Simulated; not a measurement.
Reactions of CH₅NSiTe, SMILES `C=N[SiH2][TeH]`.

Calculated with an electronic-structure code (gas phase, PBE0-D4/def2-TZVP geometries, no zero-point term in ΔE). CCSD(T)/CBS adds triple-zeta CCSD(T) − MP2 to the extrapolated MP2 energy (def2 sets, frozen cores). This one scheme is used for every species. Functionals use def2-TZVPP. Elements past krypton have def2 core potentials. For Ge, Sb, Se, Te outer-core shells are correlated without core-valence functions, which leaves a few kJ/mol of doubt a bond. Scalar relativity is left out up to krypton. One conformer a species, not always the lowest.

| reaction | ωB97X-V (kcal/mol) | HF/CBS(def2) (kcal/mol) | PBE-D4 (kcal/mol) | CCSD(T)/CBS(def2) (kcal/mol) |
| --- | --- | --- | --- | --- |
| `C=N[SiH2][TeH]` + `FCN[SiH3]` → `C=N[SiH2]N[SiH3]` + `FC[TeH]` | 3.4 | 1.7 | 5.3 | 2.0 |
| `C=N[SiH2][TeH]` + CH₄ → `C=N[SiH2]C` + H₂Te | 16.4 | 15.0 | 19.0 | 18.2 |
| `C=N[SiH2][TeH]` + `N[SiH2][SbH2]` → `C=N[SiH2][SbH2]` + `N[SiH2][TeH]` | -0.6 | -0.5 | -1.2 | -0.8 |
| `C=N[SiH2][TeH]` + `CC1(F)CO1` → `C=N[SiH2]C` + `FC1([TeH])CO1` | 23.9 | 26.9 | 23.5 | 24.1 |
| `C=N[SiH2][TeH]` + `B[CH2][GeH3]` → `B[SiH2]N=C` + `[GeH3][CH2][TeH]` | 36.7 | 35.9 | 38.5 | 37.0 |
| `C=N[SiH2][TeH]` + `OC[SiH2]S` → `OC[SiH2][TeH]` + `C=N[SiH2]S` | 3.0 | 2.3 | 2.8 | 3.0 |
| `C=N[SiH2][TeH]` + `C=CCCl` → `C=CC[TeH]` + `C=N[SiH2]Cl` | -15.5 | -16.9 | -14.0 | -16.4 |
| `C=N[SiH2][TeH]` + `S[SiH]1CO1` → `[TeH][SiH]1CO1` + `C=N[SiH2]S` | 1.9 | 1.0 | 2.5 | 1.9 |
| `C=N[SiH2][TeH]` + H₂Se → `[SeH][SiH2][TeH]` + `C=N` | -3.5 | -2.6 | -4.4 | -4.4 |
| `C=N[SiH2][TeH]` + `[SiH3][SiH2]CCl` → `[SiH3][SiH2]C[TeH]` + `C=N[SiH2]Cl` | -19.5 | -19.6 | -17.4 | -20.9 |

Largest T1 diagnostic: 0.014, for `C=N[SiH2][SbH2]`.

Wall-clock times of runs on species here (3 to 13 atoms): PBE-D4/def2-TZVPP single point (28 runs), 0.3 to 3.6 s each; wB97X-V/def2-TZVPP single point (28 runs), 0.75 to 11 s each; PBE0-D4/def2-TZVP relaxation (28 runs), 0.85 to 82 s each; PBE0-D4/def2-TZVP vibrational analysis (21 runs), 1.5 s to 3.5 min each. They ran on 2 to 4 threads of various AMD EPYC, Arm Neoverse and Intel Xeon processors (where recorded). Some hosts were shared, and the program was a development build.
